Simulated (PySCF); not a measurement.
# Relativistic terms along the 2-electron series

Hartree-Fock calculated with PySCF 2.14 for the closed shells 1s1/2, each ion in its own even-tempered s, p basis with a Gaussian nucleus. DC is four-component Dirac-Coulomb; Gaunt and Breit enter at first order (for levels, after relaxing the spinors in their mean field); X2C-1e keeps the bare 1/r₁₂; QED is absent.

Interval 2p3/2 − 2p1/2 (empty levels) in eV:

```csv
ion,bare X2C-1e,screened X2C-1e,DC,DC+Breit,bare/DC+Breit,screened/DC+Breit
F⁷⁺,0.1659,0.1474,0.1345,0.1188,1.397,1.241
Sc¹⁹⁺,7.108,6.768,6.549,6.253,1.137,1.082
Ge³⁰⁺,42.38,41.03,40.21,39.04,1.086,1.051
Ru⁴²⁺,162.8,159.0,156.8,153.5,1.061,1.036
Cs⁵³⁺,422.3,414.2,409.9,402.9,1.048,1.028
Dy⁶⁴⁺,934.0,918.6,911.4,898.2,1.040,1.023
Ir⁷⁵⁺,1863,1836,1825,1802,1.034,1.019
Th⁸⁸⁺,3867,3815,3799,3757,1.029,1.015
Db¹⁰³⁺,8412,8304,8288,8206,1.025,1.012
```

The bare one-electron operator overshoots most at low Z (ratio 1.40 for F⁷⁺, 1.03 for Db¹⁰³⁺), because the two-electron spin-orbit terms, set mainly by the inner electrons, fall against the nuclear term as σ/Z; here (ratio − 1) × Z is 3.6 for the first ion and 2.6 for the last. From Z = 21 to 105 the DC+Breit interval grows as Z to the power 4.46.

Cost: 9 timed runs behind this took 43 s to 2.5 min of wall time each (median 1.9 min), on one thread of various AMD EPYC, Arm Neoverse and Intel Xeon processors. The hosts were shared with other jobs.
